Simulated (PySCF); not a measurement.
# Computed properties of Al(H)(Cl)2(HOMe) (CH₅AlCl₂O), SMILES CO.[Cl][AlH][Cl] (of its parts, which are bonded in the computed structure), neutral, multiplicity 1

Al(H)(Cl)2(HOMe) (CH₅AlCl₂O), SMILES CO.[Cl][AlH][Cl] (of its parts, which are bonded in the computed structure), neutral, multiplicity 1. The structure is a stationary point at B3LYP-D3(BJ)/def2-SVP. The structure was generated by enumeration; whether it is a known compound was not checked. One conformer was computed; it need not be the lowest. All values are computed for the isolated molecule unless a solvent is named; none is compared with measurement here.

**Structure.** All 24 harmonic modes at B3LYP-D3(BJ)/def2-SVP (PySCF) are real, so it is a minimum.

**Vibrations.** The strongest infrared lines (harmonic, unscaled, degenerate partners summed) lie at 682 cm⁻¹ (236 km/mol, H 86 %, Al 12 %), 615 cm⁻¹ (235 km/mol, H 83 %, Al 10 %), 1992 cm⁻¹ (177 km/mol, H 97 %). The softest mode is at 61 cm⁻¹ and the zero-point energy is 40.5 kcal/mol.

**Electronic structure.** PBE0/def2-TZVP (PySCF) places the frontier levels at -8.42 and -0.16 eV, a gap of 8.26 eV, and gives a dipole moment of 5.40 D and a mean polarisability of 65.7 bohr³. PBE/def2-TZVP (PySCF) at the same geometry gives -7.07 and -1.08 eV, so its gap is 2.27 eV narrower. An orbital gap is neither the optical nor the fundamental gap.

**Excitations.** TDDFT-M06-2X/def2-SVPD (PySCF) has S1 at 7.51 eV (165 nm, f = 0.028, weak); the most intense of the 10 singlets computed lies at 8.21 eV (f = 0.15). T1 (TDA) is at 7.07 eV. TDDFT-PBE/def2-SVPD (PySCF) puts S1 at 5.96 eV. No vertical singlet excitation falls in the visible range (under 3.1 eV).

**NMR.** GIAO shifts at PBE0/pcSseg-1 (PySCF) (non-relativistic, atoms alike by connectivity averaged): ¹³C at 58.0 ppm against TMS; ¹H from 2.6 to 4.4 ppm against TMS. Without spin–orbit terms, shifts of atoms bonded to Cl or Br come out too high.
